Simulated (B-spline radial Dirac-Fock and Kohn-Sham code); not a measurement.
**Fm⁶⁺: photoemission with 112 eV photons**

System: the Fm⁶⁺ ion in the configuration 1s2 2s2 2p6 3s2 3p6 3d10 4s2 4p6 4d10 4f14 5s2 5p6 5d10 5f8 6s2 6p6.

Input of the calculation (task.json; shells as n, l, electrons):

```json
{"items": [{
  "Z": 100,
  "q": 6,
  "cfg": [[1, 0, 2], [2, 0, 2], [2, 1, 6], [3, 0, 2], [3, 1, 6], [3, 2, 10], [4, 0, 2], [4, 1, 6], [4, 2, 10], [4, 3, 14], [5, 0, 2], [5, 1, 6], [5, 2, 10], [5, 3, 8], [6, 0, 2], [6, 1, 6]],
  "A": 257,
  "rrms": 5.8852,
  "do": ["binding", "quiet", "photo"],
  "hv": [40.81, 60, 100, 112.0, 150, 300, 400, 464.0, 775.0, 1730.0, 40000, 54300.0, 80600.0, 100000, 152000.0, 172000.0]
}]}
```

Run with: `python xray_run.py task.json out`

The computed values come from a radial atomic solver: the independent-particle Dirac-Slater model, thresholds from Dirac-Fock. The asymmetry parameter β is from the dipole term alone. Kinetic energies are from the vacuum level. Open shells are spread statistically over j, without multiplet splitting.

The last column is dσ/dΩ = σ/(4π) · [1 − (β/2) P₂(cos θ)] at θ = 0° from the beam of unpolarised light.

| subshell | electrons | binding (eV) | kinetic (eV) | σ (kb) | β | dσ/dΩ (kb/sr) |
| --- | --- | --- | --- | --- | --- | --- |
| O6 (5f5/2) | 3.43 | 96.95 | 15.05 | 6290 | 0.34 | 415 |
| O7 (5f7/2) | 4.57 | 94.55 | 17.45 | 7780 | 0.34 | 513 |
| P3 (6p3/2) | 4 | 100.7 | 11.33 | 391 | 0.42 | 24.6 |

Branching ratios of the spin-orbit partners (statistical value in brackets): 5f 1.24 (1.33).

At such low photon energies correlation between channels can change these cross sections by tens of per cent.
